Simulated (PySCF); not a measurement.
These compounds are isomers of formula C$_{6}$H$_{11}$NSi$_{2}$.

A. `N#CCC1=C(C[SiH3])C[SiH2]1`
B. `[SiH3]/C=C/[SiH2]n1cccc1`
C. `[SiH3][SiH2]NC1=CC=CC=C1`

Spectrum 1. 1H NMR (400 MHz, computed): δ 4.85 (m, 2H), 3.93 (t, 3H), 2.91 (s, 2H), 2.45 (q, 2H), 1.89 (m, 2H). 13C{1H} NMR (computed): δ 173.3 (C), 131.7 (C), 122.2 (C), 20.8 (CH2), 19.3 (CH2), 18.1 (CH2).

Spectrum 2. 1H NMR (400 MHz, computed): δ 7.48 (m, 2H), 6.98 (t, 1H), 6.77 (d, 2H), 5.18 (q, 2H), 3.50 (t, 3H), 3.05 (br s, 1H). 13C{1H} NMR (computed): δ 151.9 (C), 135.1 (CH), 122.5 (CH), 118.5 (CH).

Spectrum 3. 1H NMR (400 MHz, computed): δ 7.37 (m, 1H), 7.36 (m, 1H), 6.67 (m, 2H), 6.62 (m, 2H), 5.39 (d, 2H), 4.30 (d, 3H). 13C{1H} NMR (computed): δ 159.6 (CH), 155.1 (CH), 126.7 (CH), 117.8 (CH).

Computational details: structure optimised with GFN2-xTB, NMR shieldings at PBE0/pcSseg-1/GIAO, in PySCF (gas phase, rapidly exchanging positions averaged, no relativistic terms, single conformer).

Scale: 1H (31.72 ppm), 13C (186.93 ppm) against TMS (reference shieldings calculated alike). Where no couplings were computed, multiplicities follow the n + 1 count of equivalent neighbours, and m marks all less simple cases (inequivalent or close neighbours, rings, F or P nearby). Shifts are as computed. Against solution values, carbons near 30 ppm lie about +3 ppm off and those near 130 ppm about +5 ppm. Of 1211 compounds with measured shifts, 218 miss one by over three times the rms of a fit or turn the order of signals round; such compounds aren't used in these exercises. OH and NH positions are gas-phase values without hydrogen bonding to other molecules.

Match each spectrum to its structure.

Results:

1–A, 2–C, 3–B.

- Spectrum 1 (A): 6 13C signals; δC 131.7 is a fully substituted alkene carbon; δC 122.2 is a nitrile carbon.
- Spectrum 2 (C): 4 13C signals; δC 151.9 is an aromatic carbon bearing nitrogen; δC 135.1 is an aromatic CH.
- Spectrum 3 (B): 4 13C signals; δC 159.6 is an alkene CH; δC 155.1 is an alkene CH.

Run times: 3 timed runs behind this (PBE0/pcSseg-1 NMR shielding; inputs of 20 atoms) took 37 s to 2.8 min of wall time each, on one thread of Intel Xeon at 2.5 GHz or Intel Xeon at 2.7 GHz (where recorded). Some hosts were shared, so the times are rough.
